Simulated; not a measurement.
The numbers below are computed, except where a source is named.
Fm+, 99 electrons, occupied as [Xe] 4f14 5d10 5f12 6s1 6p6 7s1 7p1 (not the ground configuration). Code: a radial shooting solver on a logarithmic mesh with Libxc functionals. Model: scalar-relativistic Kohn-Sham, exchange-only LDA, spin-unpolarised, spherical densities, finite nucleus; Fermi nuclear charge, rms radius 5.89 fm (estimated from 0.836 A^(1/3) + 0.57 fm).

Normalised radial functions P(r) = r R(r), r in bohr:

```
   r/bohr * 6s, o 7s (the largest magnitude, 0.829, reaches the edge; | marks zero, & curves that meet)
 0.001462                             |o  *
 0.002478                             | o *
 0.004235                             | o  *
 0.007239                             |o  *
  0.01237                             o*
  0.02115                        *  o |
  0.03585                      *    o |
  0.06128                             |o *
   0.1047                             |  o     *
    0.179                   *      o  |
    0.306                            *o
   0.5229                             |     o          *
   0.8867  *                 o        |
    1.515  *                          |o
     2.59                         *   |                    o
    4.427                             *            o
    7.566                             * o
    12.83                             &
    21.93                             &
    37.48                             &
```

6s: eigenvalue -72.534 eV, 5 radial nodes at r = 0.0131, 0.0552, 0.142, 0.311, 0.662 bohr, <r> = 1.24 bohr, 90 % of the charge inside 1.77 bohr. 7s: eigenvalue -11.385 eV, 6 radial nodes at r = 0.0131, 0.0551, 0.142, 0.309, 0.644, 1.48 bohr, <r> = 3.26 bohr, 90 % of the charge inside 4.71 bohr.

Timing: the run behind this took 0.15 s on one thread (processor not recorded).
